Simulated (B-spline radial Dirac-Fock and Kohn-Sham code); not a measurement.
## Subshell cross sections of Rn⁴⁺, photon energy 4390 eV

System: Rn⁴⁺, configuration [Xe] 4f14 5d10 6s2 6p2.

The run's input, task.json:

```json
{"items": [{
  "Z": 86,
  "q": 4,
  "cfg": [[1, 0, 2], [2, 0, 2], [2, 1, 6], [3, 0, 2], [3, 1, 6], [3, 2, 10], [4, 0, 2], [4, 1, 6], [4, 2, 10], [4, 3, 14], [5, 0, 2], [5, 1, 6], [5, 2, 10], [6, 0, 2], [6, 1, 2]],
  "A": 222,
  "rrms": 5.6915,
  "do": ["binding", "quiet", "photo"],
  "hv": [21.22, 31.6, 39.1, 166.0, 236.0, 2984.4, 4390.0, 5414.7, 6010.0, 8690.0, 15000, 22162.9, 40000, 59318.2, 88600.0, 150000]
}]}
```

Run with: `python xray_run.py task.json out`

Model: independent-particle photoionisation in a Dirac-Hartree-Slater potential with a Latter tail, all multipoles, thresholds from Dirac-Fock ΔSCF. Program: a radial finite-basis atomic code. The asymmetry parameter β is from the dipole term alone. Kinetic energies are from the vacuum level. Open shells are spread statistically over j, without multiplet splitting.

| subshell | electrons | binding (eV) | kinetic (eV) | σ (kb) | β |
| --- | --- | --- | --- | --- | --- |
| 3p1/2 | 2 | 4210.7 | 179.3 | 24.8 | 0.78 |
| 3p3/2 | 4 | 3589.7 | 800.3 | 62.8 | 1.22 |
| 3d3/2 | 4 | 3067.6 | 1322.4 | 90.3 | 1.02 |
| 3d5/2 | 6 | 2939.6 | 1450.4 | 123 | 1.11 |
| 4s | 2 | 1151.3 | 3238.7 | 6.05 | 1.86 |
| 4p1/2 | 2 | 1007.6 | 3382.4 | 7.72 | 1.68 |
| 4p3/2 | 4 | 850.2 | 3539.8 | 16.5 | 1.70 |
| 4d3/2 | 4 | 617.8 | 3772.2 | 15.7 | 1.40 |
| 4d5/2 | 6 | 588.5 | 3801.5 | 21.3 | 1.35 |
| 4f5/2 | 6 | 282.7 | 4107.3 | 5.39 | 1.01 |
| 4f7/2 | 8 | 275.9 | 4114.1 | 6.67 | 0.98 |
| 5s | 2 | 268.0 | 4122.0 | 1.51 | 1.87 |
| 5p1/2 | 2 | 213.9 | 4176.1 | 1.73 | 1.72 |
| 5p3/2 | 4 | 181.2 | 4208.8 | 3.50 | 1.74 |
| 5d3/2 | 4 | 100.5 | 4289.5 | 2.43 | 1.43 |
| 5d5/2 | 6 | 96.08 | 4293.9 | 3.26 | 1.37 |
| 6s | 2 | 66.24 | 4323.8 | 0.299 | 1.87 |
| 6p1/2 | 0.67 | 53.03 | 4337.0 | 0.100 | 1.73 |
| 6p3/2 | 1.33 | 47.72 | 4342.3 | 0.204 | 1.75 |

Branching ratios of the spin-orbit partners (statistical value in brackets): 3p 2.54 (2.00), 3d 1.37 (1.50), 4p 2.14 (2.00), 4d 1.36 (1.50), 4f 1.24 (1.33), 5p 2.03 (2.00), 5d 1.34 (1.50), 6p 2.03 (2.00).

Values without a named source are computed, but for edge energies of neutral atoms, which are taken from tables.
